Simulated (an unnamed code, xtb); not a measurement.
## CHClFGe: where a starting geometry ends

The starting geometry of this gas-phase doublet has its atoms placed at random.

```csv
atom,x (Å),y (Å),z (Å)
C,-0.6970,0.0983,-0.5277
Cl,1.4057,1.2440,0.1614
F,0.4629,-0.5027,-1.7025
Ge,-0.8619,-1.0392,0.8762
H,-1.0599,-0.0792,-1.6286
```

**Question.** One run relaxed it with r2SCAN-D4/def2-SVP. What is a likely outcome?

**Answer.** It ends as a structure with Cl2 bridging C1 and Ge4, given below by its coordinates. Distances that change by over a tenth: C1–Ge4 (1.81 → 2.03 Å), Cl2–Ge4 (3.30 → 2.55 Å). Contacts that close: C1–Cl2 (2.49 → 1.91 Å), C1–F3 (1.76 → 1.34 Å).

The energy falls by 4.30 eV over 14 steps:

| step | E − E(last) (eV) |
| --- | --- |
| 1 | 4.302 |
| 2 | 3.005 |
| 4 | 0.645 |
| 5 | 0.151 |
| 7 | 0.055 |
| 8 | 0.012 |
| 10 | 0.001 |
| 11 | 0.001 |
| 13 | 0.000 |
| 14 | 0.000 |

Final geometry (Å):

```xyz
5

C    -0.3173   -0.1621   -0.8508
Cl    0.7364    1.0963    0.1353
F     0.4571   -0.8046   -1.7366
Ge   -0.5935   -0.8901    1.0198
H    -1.0329    0.4816   -1.3890
```

From the same start GFN2-xTB ends elsewhere, differing in C1–Cl2 (3.09 against 1.91 Å here).

From so rough a start the end depends on the optimiser's path, so another program may land elsewhere. The end wasn't checked by frequencies. Open shells are spin-unrestricted. Run with the unnamed code, 2.6 min on 1 thread of Arm Neoverse V1 (shared host).
